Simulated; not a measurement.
Computed with an electronic-structure code on PBE0-D4/def2-TZVP structures; ΔE is electronic, products minus reactants. CCSD(T)/CBS is the MP2 limit (def2-TZVPP, def2-QZVPP) plus CCSD(T) − MP2 in def2-TZVPP, frozen cores. This one scheme is used for every species. Functionals use def2-TZVPP. One conformer a species, not always the lowest.

Reaction (ligand exchange at a B–O bond): `CSBO` + H₂S → `CSBS` + H₂O

CCSD(T)/CBS gives +8.6 kcal/mol.

Another level gave +10.5 kcal/mol. Which?
A. BLYP-D4/def2-TZVPP
B. MP2/def2-TZVPP
C. CAM-B3LYP/def2-TZVPP
D. CCSD/def2-TZVPP

D. CCSD/def2-TZVPP 10.5, MP2/def2-TZVPP 8.4, CAM-B3LYP 12.4, BLYP-D4 9.5 kcal/mol.

Largest T1 diagnostic among the species: 0.013.

At CCSD(T), def2-SVP lies +4.9 kcal/mol from the extrapolated value and def2-TZVPP +1.1 kcal/mol. The D4 term adds −1.3 kcal/mol with B3LYP and −0.7 kcal/mol with PBE0; it sums over pairs of atoms, weighted by their polarisabilities, and B3LYP, whose exchange is more repulsive, gets the larger term.

B3LYP here is the variant with VWN-RPA as its local correlation; programs differ in this.

CCSD(T)/CBS has its own doubt, a few kJ/mol and more with outer-core shells, so smaller differences from it don't rank the levels.

Wall-clock times of runs on species here (3 to 9 atoms): BLYP-D4/def2-TZVPP single point (4 runs), 0.2 to 4.1 s each; PBE0-D4/def2-TZVP vibrational analysis (4 runs), 0.8 s to 3.9 min each. They ran on 2 threads of Arm Neoverse V2 or Intel Xeon Platinum 8259CL (where recorded). Some hosts were shared with other jobs. The program was a development build.
